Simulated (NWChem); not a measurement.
# C₄H₆O; SMILES C1(C)=CCO1

```xyz
11

C      0.0516     1.8815     0.0149
C     -0.1067     0.4145     0.0024
C     -1.0446    -0.5289    -0.2020
C      0.0428    -1.5285     0.0703
O      0.9583    -0.4183     0.2666
H      0.3993     2.2234     1.0028
H      0.8055     2.1942    -0.7252
H     -0.9017     2.3734    -0.2175
H     -2.1015    -0.5605    -0.4498
H     -0.0369    -2.1310     0.9898
H      0.3763    -2.1607    -0.7687
```
Atoms are numbered in this order, from 1.

Computed with NWChem. Coordinates come from a PBE0/def2-SVP optimisation. B3LYP is NWChem's, with the RPA form of VWN correlation. Level: B3LYP/def2-SVP with SMD (1 M gas to 1 M solution), gas-phase geometry.

### Question
Among these, which solvent gives the highest value of “dipole in solution (D)”?
(A) water
(B) chloroform
(C) dichloromethane
(D) diethyl ether

### Answer
A, water. Values: diethyl ether 1.11; chloroform 1.15; dichloromethane 1.15; water 1.37
